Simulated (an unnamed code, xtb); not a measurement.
One start relaxed at several levels (xtb for GFN2-xTB, else the unnamed code in def2-TZVP; the unnamed code runs unrestricted): Ge2H3O, drawn as [O]1[GeH][GeH2]1.

```xyz
6

Ge    -0.0496    -0.7375     0.5097
O      0.8785     0.7856     0.3933
Ge     0.4214     0.7215    -1.3338
H      0.9168    -1.9291     0.7307
H     -1.3740    -0.4938     1.2773
H     -0.7931     1.6534    -1.5772
```
Charge 0, spin multiplicity 2.

Bonds are judged by distance (1.2 times the sum of covalent radii, 1.32 for bridging hydrogen, 1.5 where pieces are held stiffly; atoms across a flat four-ring of two O, N, S or halogen bridges, and doubly bridged s-block atoms, are not joined).

The multiplicity alone is fixed; the levels may sit in different spatial states.

```tsv
level	first stationary point	lowering from it (kcal/mol)	final structure	point group	Ge–Ge bonds (Å)	Ge–O bonds (Å)	Ge–H bonds (Å)	lowest mode (cm⁻¹)	rough cost (core-s, shared machine)
GFN2-xTB	minimum	0.0	lost Ge–Ge (bonds: 3 Ge–H, 2 Ge–O)	Cs	-	1.711 to 1.813	1.608 to 1.717	110	-
B3LYP (VWN5)-D3(BJ)	minimum	0.0	same bonds	C1	2.445	1.818 to 1.863	1.539 to 1.587	169	400
```

GFN2-xTB: Another start of this set ends 5.05 kcal/mol lower at this level (bonds 1 Ge–Ge, 2 Ge–H, 1 Ge–O, 1 H–O; C1).
GFN2-xTB: This xTB method has no spin polarisation; the multiplicity only sets the occupations.
B3LYP (VWN5)-D3(BJ): Another start of this set ends 18.2 kcal/mol lower at this level (bonds 1 Ge–Ge, 2 Ge–H, 1 Ge–O, 1 H–O; C1).
B3LYP (VWN5)-D3(BJ): At the end point <S²> = 0.76.
